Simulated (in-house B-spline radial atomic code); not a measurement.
Successive ionisation energies of einsteinium; each step leads to the configuration of the next row (after the last: [Rn] 5f8). NIST's values go from ground level to ground level; the uncertainty of those that are theory runs from under 0.1 % in few-electron ions to several per cent in heavy many-electron ones. Computed with an all-electron radial atomic-structure program (B-spline basis): non-relativistic Hartree-Fock, average of the configuration, point nuclei.

This level leaves out relativity, spin-orbit splitting included, which matters for heavy ions.

```tsv
ion	configuration	ionisation energy (eV)	tabulated value (eV)	tabulated kind	computed minus tabulated (eV)	highest orbital	largest mean radius (bohr)
Es	[Rn] 5f11 7s2	4.38	6.3684	measured	-1.99	7s	4.9689
Es+	[Rn] 5f11 7s1	?	?	semi-empirical	?	?	?
Es2+	[Rn] 5f11	31.01	22.7	semi-empirical	8.31	5f	1.7511
Es3+	[Rn] 5f10	?	?	semi-empirical	?	?	?
Es4+	[Rn] 5f9	66.26	54.1	tabulated theory	12.16	6p	1.6264
```

Fill in the row of Es+.

ionisation energy (eV): 9.61; tabulated value (eV): 12.2; computed minus tabulated (eV): -2.59; highest orbital: 7s; largest mean radius (bohr): 4.4328.

Fill in the row of Es3+.

ionisation energy (eV): 48.06; tabulated value (eV): 38.8; computed minus tabulated (eV): 9.26; highest orbital: 5f; largest mean radius (bohr): 1.6844.

Where is the largest jump?

From Es+ to Es2+, by a factor of 3.23 (9.6089 to 31.01 eV); the highest orbital goes from 7s to 5f.

How far is this level of theory from the measured and semi-empirical values?

Over those 4 rows the differences run from -2.59 to +9.26 eV (mean absolute value 5.5 eV). The calculation leaves out relativity, correlation and, in open shells, the multiplet splittings that an average leaves out.

Cost: 6 timed runs behind this took 0.1 to 0.14 s of wall time each (median 0.12 s), on one thread (processor not recorded).
